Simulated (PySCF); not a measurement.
# Relativistic effects on the NMR shieldings of mer-W(N2)3(CO)3 (SMILES N#[N]->[W](<-[C-]#[O+])(<-[C-]#[O+])(<-[C-]#[O+])(<-[N]#N)<-[N]#N)

Geometry (Å), atoms numbered from 1 in this order:
```xyz
13

W    -0.010   -0.004    0.001
N     0.011   -0.015    2.075
N     0.030   -0.021    3.187
N     0.044    0.007   -2.072
N     0.080    0.013   -3.183
N     2.126    0.000    0.020
N     3.235    0.002    0.030
C    -2.022   -0.007   -0.017
O    -3.170   -0.008   -0.029
C    -0.050    2.061    0.012
O    -0.104    3.204    0.018
C    -0.044   -2.070   -0.008
O    -0.095   -3.213   -0.014
```

[PySCF 2.14 with density-fitted X2C routines: GIAO shieldings; PBE0/pcSseg-1 (x2c-TZVPall-2c with s functions decontracted on W), gas phase, Gaussian nuclear model, structure from PBE0-D3(BJ)/def2-SVP]

Equivalent atoms are averaged.

Isotropic shieldings, scalar-relativistic X2C:
```csv
atoms,σ (ppm)
W1,3526
O9,-80.7
O11/O13,-78.4
N2/N4,-82.0
N3/N5,-127.1
N6,-76.7
N7,-121.9
C8,-31.6
C10/C12,-25.0
```

Q: Give the shieldings of the two-component calculation and the changes.

A: 
```csv
atoms,place against the nearest atom past Zn,spin change,"σ, full (ppm)"
W1,itself,+3472,6998
O9,2 bonds away,-0.3,-81.1
O11/O13,2 bonds away,-1.0,-79.3
N2/N4,bonded,+22.4,-59.6
N3/N5,2 bonds away,+0.2,-126.9
N6,bonded,+15.2,-61.5
N7,2 bonds away,-0.5,-122.3
C8,bonded,+7.9,-23.7
C10/C12,bonded,+3.0,-21.9
```

Spin change: spin–orbit X2C less spin-free X2C; at a heavy nucleus it also holds the spin-dependent field terms, which shield all compounds of the element alike (a few ppm at F already). Among H and C the largest spin change is at C8 (bonded): shielded by 7.9 ppm, so its chemical shift falls against a spin-free estimate.

Q: How much does spin–orbit coupling lower the total energy, and what happens to the HOMO–LUMO gap?

A: With screened-nuclear spin–orbit coupling the energy falls by 323.3 eV, nearly all of it in the cores of the heavy atoms; the gap goes from 4.35 to 4.28 eV.

Run times: of two timed runs behind this (inputs of 13 atoms), the shorter took 4 min of wall time and the longer 15 min, on one thread of Intel Xeon Platinum 8488C. The hosts were shared with other jobs, which can slow a run.
